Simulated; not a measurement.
Values are calculated unless marked as measured or tabulated.
Problem. These are the eigenvalues of the occupied orbitals of an atom or ion with whole-number occupations (eV). Code: a radial shooting solver on a logarithmic mesh with Libxc functionals. Model: Dirac Kohn-Sham, XLYP, spin-unpolarised, spherical densities, finite nucleus; Fermi nuclear charge, rms radius of each element as measured or else 0.836 A^(1/3) + 0.57 fm.

| orbital | eigenvalue |
|---|---|
| 1s1/2 | -141508.3 |
| 2s1/2 | -29536.09 |
| 2p1/2 | -28690.94 |
| 2p3/2 | -23138.60 |
| 3s1/2 | -9717.922 |
| 3p1/2 | -9331.580 |
| 3p3/2 | -8001.265 |
| 3d3/2 | -7403.261 |
| 3d5/2 | -7144.390 |
| 4s1/2 | -4373.305 |
| 4p1/2 | -4197.444 |
| 4p3/2 | -3767.777 |
| 4d3/2 | -3499.092 |
| 4d5/2 | -3415.447 |

Which element is it, and in what charge state? The configuration may be excited. Open shells, if any, fill j = l - 1/2 first.

Solution. Z = 99, einsteinium, charge +55: Es55+ in [Kr] 4d8. The list shows which subshells hold electrons but not how many an open one holds; the 1s level, -5200.3 hartree, gives Z - s = 102.0 by -(Z - s)^2/2, which with screening and relativity narrows Z to a few neighbours, and the depths of the outer levels then fix element, charge and occupations together.

Run time: the calculation behind this took 0.11 s of wall time on one thread (processor not recorded).
